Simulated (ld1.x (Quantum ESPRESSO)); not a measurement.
## Which change was made? (Fm, TM)

```
Element                 : fermium (Fm)
Generator               : ld1.x (Quantum ESPRESSO) 7.5
Type                    : norm-conserving Troullier–Martins (Kleinman–Bylander form)
Functional              : PBE
Relativity              : scalar-relativistic
Frozen core             : [Xe] 4f14 5d10 5f11
Valence charge          : 11
Reference configuration : 6s2 6p6 6d0 7s0 7p0 (charge +3)
Partial waves           : 6s (bound): rc 1.45 bohr; 6p (bound): rc 2.75 bohr; 6d (bound, empty): rc 2.65 bohr
Local potential         : all-electron potential smoothed inside 1.95 bohr (lloc = -1)
Core correction         : Bessel-smoothed model core, default radius (core density twice the valence density)
```

Cutoffs, loose and tight: the cutoffs (Ry, on a coarse ladder) from which the occupation-weighted sum of valence levels, in a spherical-Bessel basis at the reference potential, stays within 10 and 1 mRy of its value at 400 Ry. They do not see the model core or the augmentation charge, which bear on the density cutoff. Test errors are all-electron minus pseudo excitation energies from the reference, over the configurations 6s2 6p6 6d1 7s2 7p0; 6s2 6p6 6d1 7s1 7p0; 6s2 6p6 6d1 7s0 7p0; 6s2 6p6 6d1 7s1 7p1; 6s2 6p5 6d1 7s2 7p0; 6s1 6p6 6d1 7s2 7p0; 6s2 6p6 6d2 7s1 7p0; variants that change the core or the reference have their own tests.

The base gives: outcome: generated; cutoff, loose: 70 Ry; cutoff, tight: 120 Ry; bound ghosts: none; largest test error (meV): -1048.

On the changes marked as counting shells twice: ld1.x takes every shell without a wave as core, so the model core holds the marked electrons as well and exchange and correlation see them twice. This cancels in the reference configuration, but the file is broken for other ones, and its errors say nothing about a proper core correction.

(1) After one change the result is: outcome: generated; cutoff, loose: 70 Ry; cutoff, tight: 120 Ry; bound ghosts: none; largest test error (meV): +817. Which change was it?
A. core [Xe] 4f14 5d10, valence charge 22; reference 5f12 6s2 6p6 6d0 7s2 7p0; waves now 6s (bound): rc 1.20 bohr; 6p (bound): rc 1.55 bohr; 6d (bound): rc 2.70 bohr; 5f (bound): rc 0.95 bohr; local potential all-electron potential smoothed inside 1.90 bohr (lloc = -1); core correction none
B. all radii but the core radius scaled by about 0.95 (s 1.38, p 2.60, d 2.52 bohr); local potential all-electron potential smoothed inside 1.84 bohr (lloc = -1)
C. reference 6s2 6p6 6d1 7s1.5 7p0 (7s counted twice)
D. local potential all-electron potential smoothed inside 2.75 bohr (lloc = -1)

Results:

(1) D. The others give: core [Xe] 4f14 5d10, valence charge 22; reference 5f12 6s2 6p6 6d0 7s2 7p0; waves now 6s (bound): rc 1.20 bohr; 6p (bound): rc 1.55 bohr; 6d (bound): rc 2.70 bohr; 5f (bound): rc 0.95 bohr; local potential all-electron potential smoothed inside 1.90 bohr (lloc = -1); core correction none → outcome: generated; cutoff, loose: 230 Ry; cutoff, tight: over 300 Ry; bound ghosts: none; largest test error (meV): +714 | reference 6s2 6p6 6d1 7s1.5 7p0 (7s counted twice) → outcome: generated, misses its reference levels by 0.23 eV; cutoff, loose: 70 Ry; cutoff, tight: 140 Ry; bound ghosts: none; largest test error (meV): -544 | all radii but the core radius scaled by about 0.95 (s 1.38, p 2.60, d 2.52 bohr); local potential all-electron potential smoothed inside 1.84 bohr (lloc = -1) → outcome: generated; cutoff, loose: 70 Ry; cutoff, tight: 140 Ry; bound ghosts: none; largest test error (meV): -738.

Run times: 5 timed runs behind this took 2.8 to 4.4 s of wall time each (median 2.9 s), on one thread (processor not recorded).
